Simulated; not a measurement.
Input (SVWN5/def2-TZVP):

Input:
```yaml
crystal:
  periodic: [false, false, false]
  atoms:
    - {symbol: Ni, position_ang: [-0.00000000, -0.00000000, -0.05083923]}
    - {symbol: H, position_ang: [0.00000000, 0.00000000, 1.42349857]}
basis:
  gaussian:
    orbitals: def2-TZVP
hamiltonian:
  xc: {name: SVWN5}
magnetization: {spin_polarized: true, initial_magnetization: 1}
relax: {f_tol: 0.003, max_steps: 100}
```

End of the output:

```
integrals: 0.01 GiB planned
491 factors; their error is unknown
mean field: 0.12 GiB planned
mean field evaluation 224: about -40982.9984 eV, gradient 4.0e1 eV
mean field evaluation 256: about -40985.9536 eV, gradient 1.2e-1 eV
mean field evaluation 288: about -40985.9778 eV, gradient 9.4e-1 eV
mean field evaluation 320: about -40986.2831 eV, gradient 7.8e-1 eV
mean field evaluation 352: about -40986.2788 eV, gradient 2.0e-2 eV
mean field -40986.31461233 eV, -1506.2192804814 hartree, gradient 7.7e-6 eV, S^2 0.753628; 15 other end points of the search recorded, 0 dependent functions left out
the calculation of the forces begins
reference -40986.31464288 eV, -1506.2192816039 hartree; 15, 14 occupied and 36, 37 virtual orbitals, 491 factors
Total energy: -40986.31464288 eV, -1506.2192816039 hartree
Atom 0 at    -0.000000    -0.000000    -0.037463 Å, force    -0.000000     0.000000    -0.000015 eV/Å
Atom 1 at     0.000000     0.000000     1.410123 Å, force     0.000000    -0.000000     0.000015 eV/Å
Dipole moment:    -0.000000    -0.000000    -0.394335 e Å
```

The spin state was set by rule; other spins were not relaxed.
